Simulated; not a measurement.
`[GaH2][SeH]` + dimethylamine → `C[N](C)[GaH2]` + H₂Se at 400 K and 1 bar (ligand exchange at a Ga–Se bond).

Isolated molecules relaxed with PBE0-D4/def2-TZVP; ΔE leaves out vibrations. CBS: MP2 limit from def2 TZ/QZ plus the TZ coupled-cluster correction, frozen cores. For Ga, Se outer-core shells are correlated without core-valence functions, which leaves a few kJ/mol of doubt a bond. Scalar relativity is left out up to krypton.

```
        species  CCSD(T)/CBS energy (Eh)  H − E (kJ/mol)  S (J/(mol·K))
  `[GaH2][SeH]`              -4326.46797            77.5          311.3
          `CNC`               -135.00321           264.6          293.2
`C[N](C)[GaH2]`              -2059.55128           282.2          356.9
           H₂Se              -2401.89790            49.4          229.5
```

H − E and S are ideal-gas, rigid-rotor, harmonic terms from PBE0-D4/def2-TZVP. 1 Eh = 2625.50 kJ/mol, R = 8.31446 J/(mol·K).

Question: By hand: ΔE, ΔH, ΔS and ΔG.

Answer: ΔE = (-2059.55128) + (-2401.89790) − (-4326.46797) − (-135.00321) = 0.02200 Eh = 57.8 kJ/mol. Δ(H − E) = 282.2 + 49.4 − 77.5 − 264.6 = -10.5, so ΔH = 47.3 kJ/mol. ΔS = 356.9 + 229.5 − 311.3 − 293.2 = -18.1 J/(mol·K). ΔG = 47.3 − 400 × (-18.1)/1000 = 54.5 kJ/mol.

Question: By hand: the equilibrium constant, and the temperature at which ΔG would vanish if ΔH and ΔS stayed fixed.

Answer: log₁₀ K = −ΔG/(RT ln 10) = -7.1. ΔH and −TΔS have one sign here, so there is no such temperature.

ΔH outweighs TΔS. A doubt of 5 kJ/mol in ΔE shifts log₁₀ K by 0.7 here. These are equilibria of isolated gas molecules and say nothing of rates. Largest T1 diagnostic: 0.015 (customary marks: 0.02 for closed shells, 0.045 for open ones).

Wall times of runs on species here (3 to 12 atoms): PBE0-D4/def2-TZVP relaxation (4 runs), 3.7 to 25 s each; PBE0-D4/def2-TZVP vibrational analysis (4 runs), 4.5 s to 2.8 min each. They ran on 2 to 4 threads of AMD EPYC 7R13 or Arm Neoverse V1 (where recorded). Some hosts were shared, and the program was a development build.
